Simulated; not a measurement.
Species: Cm3+. Configuration: [Rn] 5f7 (the NIST ground configuration).

Calculated with a radial shooting solver on a logarithmic mesh with Libxc functionals: Dirac Kohn-Sham, BLYP, spin-unpolarised, spherical densities, finite nucleus; open shells are shared between the two j in proportion to 2j + 1; Fermi nuclear charge, rms radius 5.8153 fm.

Energy parts (hartree):
| part | energy |
|---|---|
| total | -31339.2943 |
| kinetic | 39261.6444 |
| electron-nucleus | -81605.9985 |
| Hartree | 11523.9010 |
| exchange-correlation | -518.8412 |

Orbitals (lengths in bohr, moments of r in powers of bohr; <r^-3> diverges for s and p1/2; r(max) is where P^2 peaks):
orbital  occ.  eigenvalue (hartree)  <r^-3>   <1/r>      <r^2>    r(max)
1s1/2       2             -4718.462       -   132.4  0.0002319  0.007511
2s1/2       2             -896.6348       -   33.81   0.003390   0.04546
2p1/2       2             -867.0667       -   33.83   0.002309   0.03201
2p3/2       4             -692.8694   41300   23.95   0.003468   0.04148
3s1/2       2             -230.1718       -   12.25    0.02196    0.1286
3p1/2       2             -216.4305       -   12.17    0.01961    0.1186
3p3/2       4             -175.8469   10440   9.547    0.02568    0.1373
3d3/2       4             -153.9745    1866   9.451    0.01916    0.1052
3d5/2       6             -145.9432    1399   8.947    0.02076    0.1101
4s1/2       2             -60.82299       -   5.256     0.1009    0.2855
4p1/2       2             -54.49700       -   5.150    0.09998    0.2809
4p3/2       4             -43.68893    2820   4.251     0.1265    0.3167
4d3/2       4             -33.60339   477.5   4.075     0.1245    0.3038
4d5/2       6             -31.64489   347.8   3.898     0.1327    0.3138
4f5/2       6             -18.36358   88.21   3.647     0.1232    0.2642
4f7/2       8             -17.83479   82.07   3.580     0.1271    0.2685
5s1/2       2             -14.52722       -   2.365     0.4216    0.5865
5p1/2       2             -11.98038       -   2.255     0.4530    0.6004
5p3/2       4              -9.28510   700.0   1.915     0.5735    0.6730
5d3/2       4              -5.53758   100.1   1.696     0.7079    0.7190
5d5/2       6              -5.13499   71.70   1.627     0.7584    0.7422
6s1/2       2              -2.91555       -  0.9981      2.016     1.234
6p1/2       2              -2.15614       -  0.8898      2.488     1.338
6p3/2       4              -1.70867   110.7  0.7490      3.326     1.535
5f5/2       3              -1.14116   9.200   1.117      1.712    0.9099
5f7/2       4              -1.08885   8.319   1.087      1.812    0.9280
6d3/2       0              -0.87061   8.952  0.5297      6.437     2.016
7s1/2       0              -0.86297       -  0.4088      10.67     2.877
6d5/2       0              -0.83529   6.270  0.5073      6.945     2.102

The highest occupied level is 5f7/2 at -29.629 eV. For comparison, the ionisation energy in NIST's Atomic Spectra Database is 37.7 eV (semi-empirical). In exact Kohn-Sham theory the highest level is minus the ionisation energy, but local and semilocal functionals leave it too shallow, through self-interaction and a potential that decays too fast; potentials with the right tail come closer. The electron density at the nucleus is 8.674e+06 e/bohr^3. The density falls to 0.001 e/bohr^3 at r = 3.48 bohr. Summed over all electrons, <r^2> = 50.49 bohr^2, which gives a Langevin (diamagnetic) susceptibility term of -40 x 10^-6 cm^3/mol.

Beside tabulated values, note that spin-unpolarised runs miss the spin-polarisation part of the exchange energy of open shells.

The calculation behind this took 0.23 s on one thread (processor not recorded).
